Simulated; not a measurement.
The fermium ion Fm3+, configuration [Rn] 5f9.5 6d1.5 (fractional occupations, a model configuration). Method: scalar-relativistic Kohn-Sham, PBEsol, spin-unpolarised, spherical densities, finite nucleus; Fermi nuclear charge, rms radius 5.89 fm (estimated from 0.836 A^(1/3) + 0.57 fm); computed with a radial shooting solver on a logarithmic mesh with Libxc functionals.

Local quantities along the radius. ELF = 1/(1 + alpha^2) is the electron localisation function; alpha = (tau - tau_W)/tau_unif compares the Pauli kinetic energy density with that of the uniform gas; 4 pi r^2 rho is in e/bohr; s = |grad rho|/(2 (3 pi^2)^(1/3) rho^(4/3)) is the reduced gradient; -r V(r) is the screened charge that the Kohn-Sham potential presents (atomic units). tau is taken from the large components.

r (bohr)	ELF	alpha	4 pi r^2 rho	s	-r V(r)
0.0009197	1.000	0.01882	31.37	0.9859	99.35
0.001071	1.000	0.02058	37.52	0.9204	99.23
0.001246	0.999	0.02272	44.64	0.8639	99.09
0.001451	0.999	0.02536	52.77	0.8159	98.94
0.001689	0.999	0.02867	61.93	0.7759	98.75
0.001966	0.999	0.03288	72.08	0.7434	98.54
0.002289	0.999	0.03831	83.09	0.7181	98.30
0.002665	0.998	0.04547	94.74	0.6997	98.02
0.003103	0.997	0.05510	106.6	0.6881	97.69
0.003612	0.995	0.06835	118.3	0.6831	97.32
0.004205	0.992	0.08703	129.1	0.6846	96.89
0.004895	0.987	0.1140	138.2	0.6926	96.41
0.005653	0.978	0.1516	144.6	0.7056	95.88
0.006581	0.957	0.2112	148.3	0.7238	95.26
0.007662	0.916	0.3030	148.6	0.7438	94.54
0.00892	0.835	0.4444	145.5	0.7597	93.73
0.01038	0.700	0.6543	139.9	0.7604	92.82
0.01209	0.534	0.9348	133.8	0.7298	91.79
0.01407	0.398	1.229	129.5	0.6523	90.62
0.01638	0.338	1.401	129.9	0.5310	89.32
0.01907	0.359	1.335	137.2	0.4015	87.87
0.0222	0.457	1.090	151.6	0.3115	86.26
0.02585	0.592	0.8304	170.8	0.2823	84.48
0.03009	0.700	0.6541	189.3	0.3039	82.50
0.03503	0.747	0.5820	200.6	0.3561	80.31
0.04078	0.723	0.6192	199.6	0.4197	77.91
0.04748	0.616	0.7902	186.9	0.4691	75.29
0.05527	0.453	1.098	169.9	0.4620	72.45
0.06434	0.353	1.353	160.1	0.3655	69.38
0.07491	0.393	1.243	165.4	0.2411	66.11
0.0872	0.543	0.9172	182.6	0.1984	62.66
0.1015	0.674	0.6959	196.4	0.2485	59.01
0.1182	0.693	0.6651	191.1	0.3441	55.18
0.1376	0.572	0.8643	165.3	0.4301	51.22
0.1602	0.374	1.294	136.7	0.4103	47.14
0.1865	0.331	1.422	126.6	0.2478	43.02
0.2171	0.498	1.004	137.1	0.1554	38.92
0.2527	0.674	0.6960	147.5	0.2164	34.87
0.2942	0.709	0.6413	136.2	0.3473	30.96
0.3425	0.594	0.8266	104.1	0.4893	27.28
0.3987	0.372	1.300	71.64	0.5366	23.82
0.4642	0.304	1.512	55.08	0.3762	20.62
0.5404	0.479	1.043	52.14	0.2518	17.70
0.6291	0.630	0.7670	50.50	0.3010	14.98
0.7265	0.612	0.7957	43.97	0.3996	12.63
0.8458	0.507	0.9868	34.02	0.4793	10.46
0.9846	0.429	1.154	25.33	0.5010	8.659
1.146	0.446	1.115	19.24	0.5035	7.218
1.334	0.515	0.9704	14.55	0.5590	6.104
1.553	0.546	0.9112	10.26	0.6942	5.266
1.808	0.488	1.025	6.436	0.9126	4.653
2.105	0.338	1.400	3.532	1.229	4.208
2.451	0.167	2.232	1.706	1.671	3.881
2.853	0.063	3.864	0.7401	2.285	3.648
3.322	0.021	6.767	0.2929	3.190	3.498
3.867	0.007	11.94	0.1040	4.723	3.409
4.502	0.002	22.84	0.03125	7.682	3.336
5.241	0.000	51.86	0.007338	13.93	3.243
6.101	0.000	148.7	0.001248	28.38	3.148
7.103	0.000	560.0	0.0001441	65.71	3.077

On this mesh the ELF has minima near r = 0.016, 0.064, 0.19, 0.46, 0.98 bohr, which separate the shells, and maxima near 0.035 (0.75), 0.12 (0.69), 0.29 (0.71), 0.63 (0.63), 1.6 (0.55).

Cost: the calculation behind this took 0.24 s (wall time) on one thread of Arm Neoverse N1. The host was shared with other jobs.
